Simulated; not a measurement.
ClH$_{7}$N$_{2}$Si$_{2}$, SMILES `N[Si](N)([SiH3])Cl`. The species carries charge 0 and has multiplicity 1.

Cartesian coordinates in Å:
```
N -1.4730 0.9446 0.4356
Si -0.2637 -0.2514 0.4099
N 0.7311 0.0307 1.7674
Si 0.7102 -0.2444 -1.7198
Cl -0.9132 -2.2108 0.6930
H -1.9661 1.1407 1.2936
H -2.0477 1.1150 -0.3736
H 1.2625 -0.7202 2.1751
H 1.1707 0.9275 1.8971
H 1.4489 1.0275 -1.9581
H -0.3271 -0.3831 -2.7805
H 1.6675 -1.3762 -1.8397
```

Question: What are the harmonic wavenumbers in cm⁻¹ at PBE0-D4/def2-TZVP (finite differences of forces, unscaled)? (Estimate.)

Answer: the program gave: 90, 115, 140, 212, 226, 250, 269, 362, 386, 424, 446, 495, 512, 536, 812, 817, 858, 902, 921, 936, 944, 1569, 1575, 2204, 2212, 2226, 3592, 3610, 3694, 3712.

Question: Is this a minimum?

Answer: Yes, all 30 modes are real.

Question: Give the ideal-gas thermochemistry at 298.15 K and 1 bar (rigid rotor, harmonic oscillator; point group C1, symmetry number 1).

Answer: Zero-point energy 209.6 kJ/mol; H(298) − E = 236.4 kJ/mol; entropy 386.8 J/(mol·K), of which translation 169.2, rotation 118.4, vibration 99.2; G(298) − E = 121.0 kJ/mol. Modes under 100 cm⁻¹ are hindered rotations or soft bends, so the harmonic entropy is rough.

Question: Rotational constants (cm⁻¹)?

Answer: 0.08367, 0.05949, 0.0483.

Wall-clock times of runs on this molecule (12 atoms): PBE0-D4/def2-TZVP relaxation, 57 s; PBE0-D4/def2-TZVP vibrational analysis, 3.4 min. They ran on 4 threads of Arm Neoverse V1. The hosts were shared with other jobs. The program was a development build.
